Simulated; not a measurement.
Task: All-electron atom: Es LXXXIX in [Ne] 3s1 (the NIST ground configuration). Method: non-relativistic Kohn-Sham, LB94 model potential, spin-polarised, spherical densities, point nucleus; open shells are filled with parallel spins first (spin-orbit coupling, left out, can overturn this in heavy ions); relativity is left out, which matters for an element this heavy; computed with a radial shooting solver on a logarithmic mesh with Libxc functionals. Some entries of the table are withheld. Estimate them.

orbital,occ.,eigenvalue (eV),<r^2> (bohr^2),r(max) (bohr)
1s up,1,-126316.1,0.0003104,0.01014
1s down,1,-126308.5,0.0003104,0.01014
2s down,1,-29237.72,0.004611,0.05436
2s up,1,-29235.43,0.004604,0.05435
2p down,3,(1),0.003367,0.04196
2p up,3,(2),0.003363,0.04196
3s down,0,-12597.21,0.02372,0.1391
3s up,1,-12576.14,0.02380,0.1392

Result: 
(1) 2p down eigenvalue (eV): -28742.80
(2) 2p up eigenvalue (eV): -28742.31

Time and hardware: the calculation behind this took 0.1 s on one thread (processor not recorded).
